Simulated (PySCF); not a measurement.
PySCF was given this input:
```python
from pyscf import gto, scf, dft

mol = gto.Mole()
mol.atom = '''
    N    -0.692402   -1.555746   -0.694118
    Si    0.134872   -0.098882   -0.283072
    N     1.813250   -0.254767    0.057667
    N     0.083129    1.052476   -1.568307
    Cl   -0.737112    0.493134    1.453636
    H    -0.502944   -1.984943   -1.583754
    H    -1.663277   -1.661986   -0.452252
    H     2.090631   -0.775670    0.872771
    H     2.435788   -0.447458   -0.707803
    H    -0.812416    1.308137   -1.951126
    H     0.667076    1.869251   -1.493317
'''
mol.basis = 'def2-sv(p)'
mol.charge = 0
mol.spin = 0
mol.verbose = 4
mol.max_memory = 1800
mol.build()

mf = dft.RKS(mol)
mf.xc = 'pbe'
mf = mf.density_fit(auxbasis='def2-universal-jkfit')
mf.kernel()
```

**Question.** What does this run give for the HOMO-LUMO gap, number of basis functions, nuclear repulsion energy, Mulliken (on the basis functions themselves) charges in atom order?

**Answer.** 
The HOMO-LUMO gap comes out as 5.92 eV and the number of basis functions comes out as 90. The nuclear repulsion energy is 314.0732 Eh and the Mulliken (on the basis functions themselves) charges in atom order is N1 -0.57, Si2 0.59, N3 -0.57, N4 -0.57, Cl5 -0.26, H6 0.23, H7 0.23, H8 0.23, H9 0.23, H10 0.23, H11 0.23.
